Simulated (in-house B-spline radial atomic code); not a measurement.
Ionisation energies along the 8-electron series, configuration [He] 2s2 2p4, as differences of self-consistent energies. NIST's values go from ground level to ground level; the uncertainty of those that are theory runs from under 0.1 % in few-electron ions to several per cent in heavy many-electron ones. Computed with a B-spline radial code for spherical atoms: non-relativistic Hartree-Fock, average of the configuration, point nuclei.

This level leaves out relativity, spin-orbit splitting included, which matters for heavy ions.

| ion | configuration after | ionisation energy (eV) | IE/(q+1)² (eV) | -ε less Coulomb ΔSCF (eV) | tabulated value (eV) | computed minus tabulated (eV) |
| --- | --- | --- | --- | --- | --- | --- |
| Rn78+ | [He] 2s2 2p3 | 22217.0 | 3.5598 | 2.0822 | 22600 | -383 |
| Fr79+ | [He] 2s2 2p3 | 22770.4 | 3.5579 | 2.0822 | 23170 | -400 |
| Ra80+ | [He] 2s2 2p3 | 23330.6 | 3.556 | 2.0822 | 23750 | -419 |
| Ac81+ | [He] 2s2 2p3 | 23897.6 | 3.5541 | 2.0822 | 24340 | -442 |
| Th82+ | [He] 2s2 2p3 | ? | ? | ? | ? | ? |
| Pa83+ | [He] 2s2 2p3 | 25052.1 | 3.5505 | 2.0822 | 25540 | -488 |
| U84+ | [He] 2s2 2p3 | ? | ? | ? | ? | ? |
| Np85+ | [He] 2s2 2p3 | 26233.7 | 3.547 | 2.0822 | 26770 | -536 |

**Question.** Fill in the row of Th82+.

**Answer.** ionisation energy (eV): 24471.4; IE/(q+1)² (eV): 3.5522; -ε less Coulomb ΔSCF (eV): 2.0822; tabulated value (eV): 24940; computed minus tabulated (eV): -469.

**Question.** Fill in the row of U84+.

**Answer.** ionisation energy (eV): 25639.5; IE/(q+1)² (eV): 3.5487; -ε less Coulomb ΔSCF (eV): 2.0822; tabulated value (eV): 26150; computed minus tabulated (eV): -510.

Time and hardware: 16 timed runs behind this took 0.02 to 0.08 s of wall time each (median 0.04 s), on one thread (processor not recorded).
